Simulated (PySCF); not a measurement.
Frontier levels across methods

C3H11FSi2.
Structure used (PBE0-D3(BJ)/def2-SVP), in Å, numbered top down from 1:
```xyz
17
C3H11FSi2 angstrom
F      2.5594   -2.1591    0.1660
C      2.9546   -0.9002   -0.2520
Si     1.7562    0.3885    0.4695
C     -0.0094   -0.0468   -0.0199
C     -1.0715    0.8820    0.5824
Si    -2.8388    0.4067    0.1152
H      3.9951   -0.7226    0.0735
H      2.9514   -0.8750   -1.3569
H      1.8852    0.3924    1.9595
H      2.1470    1.7391   -0.0490
H     -0.0691   -0.0450   -1.1228
H     -0.1775   -1.0948    0.2846
H     -0.9041    1.9259    0.2640
H     -1.0017    0.8912    1.6844
H     -2.9976    0.4251   -1.3730
H     -3.1468   -0.9744    0.6014
H     -3.8260    1.3589    0.7134
```

Basis pcSseg-1 throughout (PySCF), one geometry. Geometry: PBE0-D3(BJ)/def2-SVP, one conformer, isolated molecule.

Question: How do the orbital energies, the gap and the dipole change with the method?

Answer: 
| method | kind | HOMO (eV) | LUMO (eV) | gap (eV) | μ (D) | SCF cycles |
| --- | --- | --- | --- | --- | --- | --- |
| BLYP | GGA | -6.54 | -0.13 | 6.42 | 1.54 | 14 |
| OPBE | GGA | -6.65 | 0.04 | 6.69 | 1.51 | 14 |
| PBE | GGA | -6.67 | -0.26 | 6.41 | 1.53 | 14 |
| B97-D | GGA | -6.67 | -0.08 | 6.59 | 1.57 | 14 |
| KT2 | GGA | -6.76 | -0.44 | 6.32 | 1.55 | 14 |
| BP86 | GGA | -6.78 | -0.30 | 6.48 | 1.56 | 13 |
| KT3 | GGA | -6.78 | -0.27 | 6.51 | 1.52 | 14 |
| LDA | LDA | -6.79 | -0.53 | 6.26 | 1.60 | 13 |
| B97-2 | global hybrid | -7.72 | 0.60 | 8.32 | 1.67 | 12 |
| B3LYP | global hybrid | -7.75 | 0.35 | 8.10 | 1.67 | 13 |
| PBE0 | global hybrid | -7.96 | 0.56 | 8.52 | 1.68 | 12 |
| mPW1PW91 | global hybrid | -7.99 | 0.60 | 8.59 | 1.69 | 12 |
| BHandHLYP | global hybrid | -9.13 | 1.39 | 10.52 | 1.82 | 12 |
| CAM-B3LYP | range-separated hybrid | -9.29 | 1.55 | 10.84 | 1.72 | 12 |
| wB97X-D | range-separated hybrid | -9.80 | 2.32 | 12.12 | 1.73 | 13 |
| LC-wPBE | range-separated hybrid | -10.63 | 2.76 | 13.38 | 1.74 | 13 |
| HF | Hartree–Fock | -10.93 | 3.61 | 14.55 | 1.98 | 10 |

The HOMO spans 4.39 eV, from BLYP down to HF, and the gap runs from 6.26 eV (LDA) to 14.55 eV (HF). Over the methods BLYP (0 %), OPBE (0 %), PBE (0 %), B97-D (0 %), KT2 (0 %), BP86 (0 %), KT3 (0 %), LDA (0 %), B97-2 (21 %), B3LYP (20 %), PBE0 (25 %), mPW1PW91 (25 %), BHandHLYP (50 %), HF (100 %), a straight line through the gap against the share of exact exchange rises by 0.81 eV for each 10 % (correlation coefficient 0.999). The dipole ranges from 1.51 D (OPBE) to 1.98 D (HF). This basis has no diffuse functions.

The vertical ΔSCF ionisation energy at B3LYP/def2-SVPD is 9.67 eV; −ε(HOMO) comes closest to it with wB97X-D (9.80 eV).

Run times: 17 timed runs behind this (inputs of 17 atoms) took 9.5 s to 1.7 min of wall time each (median 30 s), on one thread (processor not recorded). Of these: HF/pcSseg-1 NMR shielding, 9.5 s; LDA/pcSseg-1 NMR shielding, 22 s; BLYP/pcSseg-1 NMR shielding, 28 s; mPW1PW91/pcSseg-1 NMR shielding, 35 s; KT3/pcSseg-1 NMR shielding, 38 s; TDDFT B3LYP/def2-SVPD, 1.7 min. This isn't a like-for-like benchmark.
